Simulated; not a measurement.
Numerical settings for the radium ion Ra83+, [He] 2s2 2p1. Method: Dirac Kohn-Sham, PBE, spin-unpolarised, spherical densities, finite nucleus; open shells are shared between the two j in proportion to 2j + 1; Fermi nuclear charge, rms radius 5.7211 fm; computed with a radial shooting solver on a logarithmic mesh with Libxc functionals. The defaults (mesh step 0.008 in ln r, mesh end at 40 bohr or more with all orbitals vanishing there, Anderson mixing 0.5 over 9 steps, residual threshold near 1e-9 with the energy settled to 1e-9 hartree or 1e-11 of itself, here a cap of 61 iterations) give E = -11811.7808 hartree and 2p3/2 at -24859 eV in 12 iterations. Run on one thread of a shared host, so times are rough (Arm Neoverse N1): 0.05 s of CPU time, 0.05 s wall, 12 iterations on 2189 mesh points. Changes against that run (0 stands for a change within the tolerance of the run):

| setting | iterations | converged | E (mhartree) | e(2p3/2) (meV) | CPU (s) |
|---|---|---|---|---|---|
| mesh step in ln r 0.03 | 12 | yes | +0.000822 | 0 | 0.02 |
| mesh step in ln r 0.02 | 12 | yes | 0 | 0 | 0.03 |
| mesh step in ln r 0.005 | 13 | yes | 0 | 0 | 0.07 |
| mesh end (bohr) 400 | 12 | yes | 0 | 0 | 0.05 |
| mesh end (bohr) 20 | 12 | yes | 0 | 0 | 0.05 |
| residual threshold 0.01 | 6 | yes | 0 | +3.81 | 0.03 |
| residual threshold 1e-05 | 7 | yes | 0 | -0.00563 | 0.03 |
| mixing 0.01 | 21 | yes | 0 | 0 | 0.07 |
| linear mixing, mixing 0.5 | 34 | yes | 0 | 0 | 0.1 |
| linear mixing, mixing 0.8 | 16 | yes | 0 | 0 | 0.06 |
| mixing history 2 | 16 | yes | 0 | 0 | 0.06 |
| iteration cap 2 | 2 | no | +1.03e+03 | -1.16e+06 | 0.01 |

No run marked as converged misses the energy by more than 1 mhartree. A mesh that ends early acts as a hard wall.
